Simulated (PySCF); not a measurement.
# First hyperpolarisability: `C[Se]C1=CC=CC1=C1C=C1`, C9H8Se

Geometry:
| atom | x (Å) | y (Å) | z (Å) |
| --- | --- | --- | --- |
| C1 | 2.884 | -0.394 | -0.041 |
| Se2 | 1.124 | -1.194 | -0.001 |
| C3 | 0.114 | 0.373 | -0.287 |
| C4 | 0.527 | 1.670 | -0.450 |
| C5 | -0.645 | 2.505 | -0.640 |
| C6 | -1.769 | 1.732 | -0.594 |
| C7 | -1.345 | 0.360 | -0.371 |
| C8 | -2.129 | -0.738 | -0.261 |
| C9 | -2.294 | -2.140 | -0.074 |
| C10 | -3.385 | -1.402 | -0.245 |
| H11 | 2.986 | 0.343 | 0.768 |
| H12 | 3.608 | -1.205 | 0.109 |
| H13 | 3.062 | 0.084 | -1.014 |
| H14 | 1.555 | 2.031 | -0.442 |
| H15 | -0.614 | 3.584 | -0.794 |
| H16 | -2.804 | 2.057 | -0.702 |
| H17 | -1.845 | -3.116 | 0.092 |
| H18 | -4.469 | -1.351 | -0.318 |

Computed, not measured: quadratic response CAM-B3LYP/aug-cc-pVDZ first hyperpolarisability, Taylor convention, gas phase (PySCF). Geometry: PBE0-D3(BJ)/def2-SVP.

The calculation is non-relativistic, which matters for the atoms heavier than Zn.

Question: What is the first hyperpolarisability, and how does it disperse?

Answer: In au, Taylor convention; the vector part is βᵢ = ⅓ Σⱼ (βᵢⱼⱼ + βⱼᵢⱼ + βⱼⱼᵢ); β∥ is 3/5 of the vector part along the dipole, the dipole points from − to +:
```
                   process  λ (nm)  β vector norm      β∥  β HRS  depolarisation ratio
           static β(0;0,0)       ∞          305.4  -124.5  122.7                  5.57
second harmonic β(−2ω;ω,ω)    1907          364.4  -142.1  146.0                  5.96
         Pockels β(−ω;ω,0)    1907          323.1  -129.8      –                     –
second harmonic β(−2ω;ω,ω)    1064          606.5  -209.9  244.1                  6.13
         Pockels β(−ω;ω,0)    1064          369.3  -143.5      –                     –
```

Question: Which lowest excitations, dipole and polarisabilities go with it?

Answer: S1 3.51 eV (f = 0.068); S2 3.73 eV (f = 0.002); S3 4.25 eV (f = 0.002); dipole 3.49 D; isotropic α 141.4 au static, 142.3 au at 1907 nm, 144.3 au at 1064 nm, 145.1 au at 953.5 nm, 155.5 au at 532 nm.

The PySCF run behind this (18 atoms in its input) took 2.5 min on one thread of Arm Neoverse V1, with a peak memory of 1.5 GiB. The host was shared, so the time is rough.
